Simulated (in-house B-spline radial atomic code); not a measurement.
Whole-atom quantities along the 86-electron series, configuration 1s2 2s2 2p6 3s2 3p6 3d10 4s2 4p6 4d10 4f14 5s2 5p6 5d10 5f5/2(4) 6s2 6p1/2(2). Breit and QED terms are first order and not part of the total energy; the density at the nucleus is averaged over the nuclear charge. Computed with a radial B-spline atomic code at the basis-set limit: Dirac-Hartree-Fock, jj configuration that fills j = l - 1/2 first, finite nuclei.

```
  ion   Z  E/Z² (Eh)  Σ<r²> (bohr²)  n(0)/Z³ (bohr⁻³)  Lamb diamagnetic shielding (ppm)  repulsion over attraction  Breit energy (eV)  self-energy (eV)  vacuum polarisation (eV)
Cm10+  96    -3.3963          27.43            8.5158                           15001.2                    0.13088            1163.48           1112.24                   -280.14
Bk11+  97    -3.4173         25.817            8.9747                           15283.4                    0.12955            1208.96           1165.42                    -298.5
Cf12+  98    -3.4384         24.371            9.4346                           15570.4                    0.12821            1255.88           1220.98                      -318
Es13+  99    -3.4596         23.066            9.9476                           15863.2                    0.12686            1304.33           1279.07                    -338.9
```

Timing: 4 timed runs behind this took 1.4 to 1.8 s of wall time each, on one thread (processor not recorded).
